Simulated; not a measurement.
Pd2+, 44 electrons, occupied as [Kr] 4d8. Method: scalar-relativistic Kohn-Sham, r2SCAN, spin-polarised, spherical densities, finite nucleus; open shells are filled with parallel spins first (spin-orbit coupling, left out, can overturn this in heavy ions); meta-GGA in the generalised Kohn-Sham scheme; Fermi nuclear charge, rms radius 4.5318 fm; computed with a radial shooting solver on a logarithmic mesh with Libxc functionals.

Unscreened Slater integrals over Kohn-Sham orbitals (cm^-1). They are taken over the spin-up orbitals.

F0(4d,4d): 146640
F2(4d,4d): 73179
F4(4d,4d): 47805
F0(4d,4p): 164570
F2(4d,4p): 81110
G1(4d,4p): 101890
G3(4d,4p): 62246
F0(4d,4s): 169800
G2(4d,4s): 74682
F0(4p,4p): 190630
F2(4p,4p): 100220
F0(4p,4s): 198860
G1(4p,4s): 135200
F0(4s,4s): 208410

Derived for the open shells (J is the average intra-shell exchange parameter used in DFT+U). 4d: Racah B = F2/49 - 5 F4/441 = 951.4 cm^-1, C = 35 F4/441 = 3794 cm^-1, C/B = 3.99, F4/F2 = 0.653, J = (F2 + F4)/14 = 8642 cm^-1.

Run time: the run behind this needed 0.18 s on one thread of Intel Xeon Platinum 8488C. The host was shared with other jobs, which can slow a run.
